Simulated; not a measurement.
Intended: Cl2Te, triplet, geometry from GFN2-xTB (a higher spin typed on purpose: for a closed-shell molecule this is an excited state) (core potentials on Te), HF/def2-SV(P).

The input:
Input:
```yaml
crystal:
  periodic: [false, false, false]
  atoms:
    - {symbol: Te, position_ang: [-0.06824556, -0.05189516, 0.73922318]}
    - {symbol: Cl, position_ang: [1.14915592, 1.35509134, -1.20072069]}
    - {symbol: Cl, position_ang: [-0.94040481, -1.19635319, -1.06043255]}
basis:
  gaussian:
    orbitals: def2-SV_P_.json
hamiltonian:
  xc: hf
magnetization: {spin_polarized: true, initial_magnetization: 4}
```
The basis file holds def2-SV(P) in the JSON format of the Basis Set Exchange.

What the program printed (banner, timings and long lists left out):

```
Functional definition: HF
651 factors; integrals over basis functions are off by at most 4.8e-4 eV
mean field evaluation 1: about -32259.4955 eV, gradient 8.1e0 eV
mean field evaluation 2: about -32259.7367 eV, gradient 8.1e0 eV
mean field evaluation 4: about -32260.8241 eV, gradient 2.1e0 eV
mean field evaluation 8: about -32261.1186 eV, gradient 6.3e-1 eV
mean field evaluation 16: about -32261.2025 eV, gradient 1.7e-3 eV
mean field evaluation 32: about -32261.0880 eV, gradient 1.4e0 eV
mean field evaluation 64: about -32260.7472 eV, gradient 5.0e0 eV
mean field evaluation 96: about -32254.1471 eV, gradient 1.0e1 eV
mean field evaluation 128: about -32260.8097 eV, gradient 2.2e0 eV
mean field evaluation 160: about -32261.0070 eV, gradient 6.4e-1 eV
mean field evaluation 192: about -32261.2025 eV, gradient 3.7e-4 eV
mean field -32261.20245942 eV, -1185.5773229553 hartree, gradient 5.4e-6 eV, S^2 6.014871; 5 other end points of the search recorded, 0 dependent functions left out
reference -32261.20245942 eV, -1185.5773229553 hartree; 31, 27 occupied and 31, 35 virtual orbitals, 651 factors
Total energy: -32261.20245942 eV, -1185.5773229553 hartree
```

### Question
Find the mistake and give the fix.

### Answer
4 unpaired electrons were typed, another state of the same parity. The run ends without an error, but with the wrong result: -1185.57732 Eh against -1185.67611 Eh for the correct input (61.99 kcal/mol). Signs: <S^2> 6.01 in place of 2.05. Mend: 2.
```diff
   xc: hf
-magnetization: {spin_polarized: true, initial_magnetization: 4}
+magnetization: {spin_polarized: true, initial_magnetization: 2}
```
